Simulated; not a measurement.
A set of 12 reactions (redistribution), with CCSD(T)/CBS values in kJ/mol:

```
                                                                                   reaction      ΔE
                                             `COB(O)F` + `B[SiH2]F` → `COBF` + `B[SiH](O)F`    14.9
                    `[OH][SnH]([Cl])[Cl]` + `CC[Si]N` → `[NH2][SnH]([OH])[Cl]` + `CC[Si]Cl`    64.1
                `[SiH3]N[SiH2][SeH]` + `N[SiH](F)Br` → `[SiH3]N[SiH2]Br` + `N[SiH](F)[SeH]`     1.3
                `C[SiH2][SiH](Cl)Cl` + `[F][SbH][SH]` → `C[SiH2][SbH][SH]` + `F[SiH](Cl)Cl`  -133.6
              `O[SiH](O)C[SiH2]Cl` + `CO[SiH](O)Cl` → `CO[SiH2]Cl` + `O[SiH](O)C[SiH](O)Cl`    -6.1
  `C[Si](C)(C)[CH2][Ga]([F])[Cl]` + `[SiH3]BCl` → `[F][Ga]([SiH3])[Cl]` + `C[Si](C)(C)CBCl`   -57.2
                    `O=CB[SiH3]` + `[SiH3]OC1[SiH2]S1` → `O=CBO[SiH3]` + `[SiH3]C1[SiH2]S1`  -267.2
`F[Si](F)(F)[SiH2]Cl` + `C=CO[Si](Cl)(Cl)Cl` → `F[Si](F)(F)O[Si](Cl)(Cl)Cl` + `C=C[SiH2]Cl`  -218.5
                              `BC[SiH](C)Cl` + `C=[N][SbH2]` → `C[SiH](Cl)[SbH2]` + `BCN=C`    26.0
                `O[SiH](F)[SiH2]Br` + `CO[SiH](O)Cl` → `CO[SiH2][SiH](O)F` + `O[SiH](Cl)Br`    33.2
                    `O=C([SiH3])O[SiH3]` + `FB[SiH2]S` → `FB[SiH2][SiH3]` + `O=C(S)O[SiH3]`    54.6
                                                        `OBNCS` + `BCCl` → `OBCCl` + `BNCS`   -53.9
```

Program: an electronic-structure code. Geometries: PBE0-D4/def2-TZVP. ΔE: electronic, gas phase. CBS: MP2 limit from def2 TZ/QZ plus the TZ coupled-cluster correction, frozen cores. This one scheme is used for every species. Functionals use def2-TZVPP. B3LYP here is the variant with VWN-RPA as its local correlation; programs differ in this. Elements past krypton have def2 core potentials. For Br, Ga, Sb, Se, Sn outer-core shells are correlated without core-valence functions, which leaves a few kJ/mol of doubt a bond. Scalar relativity is left out up to krypton. One conformer a species, not always the lowest.

Give the mean, mean absolute and largest difference (level minus CCSD(T)/CBS, kJ/mol) for: r2SCAN-D4, B3LYP-D4, ωB97X-V, B2PLYP, r2SCAN, HF/def2-TZVPP, MP2/def2-TZVPP, SCS-MP2/def2-TZVPP, CCSD/def2-TZVPP, CCSD(T)/def2-TZVPP, HF/def2-QZVPP, SCS-MP2/def2-QZVPP, HF/CBS(def2), MP2/CBS(def2). (Best estimate.)

Computed: 
```json
{"level": "r2SCAN-D4", "mean": "2.8", "mean absolute": "7.0", "largest": "23.6"}
{"level": "B3LYP-D4", "mean": "2.5", "mean absolute": "5.6", "largest": "15.2"}
{"level": "ωB97X-V", "mean": "2.7", "mean absolute": "5.2", "largest": "17.3"}
{"level": "B2PLYP", "mean": "0.4", "mean absolute": "2.7", "largest": "-7.3"}
{"level": "r2SCAN", "mean": "2.7", "mean absolute": "6.9", "largest": "23.7"}
{"level": "HF/def2-TZVPP", "mean": "-2.3", "mean absolute": "8.7", "largest": "-23.4"}
{"level": "MP2/def2-TZVPP", "mean": "-2.7", "mean absolute": "4.0", "largest": "-15.7"}
{"level": "SCS-MP2/def2-TZVPP", "mean": "-1.5", "mean absolute": "3.4", "largest": "-9.3"}
{"level": "CCSD/def2-TZVPP", "mean": "-0.9", "mean absolute": "2.1", "largest": "-7.1"}
{"level": "CCSD(T)/def2-TZVPP", "mean": "-0.3", "mean absolute": "1.6", "largest": "-5.6"}
{"level": "HF/def2-QZVPP", "mean": "-2.1", "mean absolute": "8.7", "largest": "-26.5"}
{"level": "SCS-MP2/def2-QZVPP", "mean": "-1.3", "mean absolute": "3.6", "largest": "-10.7"}
{"level": "HF/CBS(def2)", "mean": "-2.1", "mean absolute": "8.7", "largest": "-26.9"}
{"level": "MP2/CBS(def2)", "mean": "-2.5", "mean absolute": "3.8", "largest": "-12.0"}
```

The largest T1 diagnostic in the set is 0.021, for `O=CB[SiH3]` (customary mark 0.02).

CCSD(T)/CBS is a level of theory with its own doubt, and the functionals carry their triple-zeta basis error, so these figures describe this set and don't rank the functionals.

Wall-clock times of runs on species here (5 to 19 atoms): PBE0-D4/def2-TZVPP single point (47 runs), 1.1 to 9.5 s each on 2 to 4 threads, plus one NVIDIA H100 GPU for 7 of the runs; r2SCAN-D4/def2-TZVPP single point (47 runs), 1.8 to 13 s each on 2 to 4 threads, plus one NVIDIA H100 GPU for 7 of the runs; wB97X-V/def2-TZVPP single point (47 runs), 2.8 to 27 s each on 2 to 4 threads, plus one NVIDIA H100 GPU for 7 of the runs; MP2/def2-QZVPP single point (44 runs), 3.5 to 54 s each on 2 to 4 threads, plus one NVIDIA H100 GPU for 8 of the runs; PBE0-D4/def2-TZVP relaxation (47 runs), 6.5 s to 1.8 min each on 2 to 4 threads, plus one NVIDIA H100 GPU for 8 of the runs; PBE0-D4/def2-TZVP vibrational analysis (34 runs), 31 s to 4.2 min each on 2 to 4 threads, plus one NVIDIA H100 GPU for one of the runs. They ran on various AMD EPYC, Arm Neoverse and Intel Xeon processors (where recorded). Some hosts and some GPUs were shared, and the program was a development build.
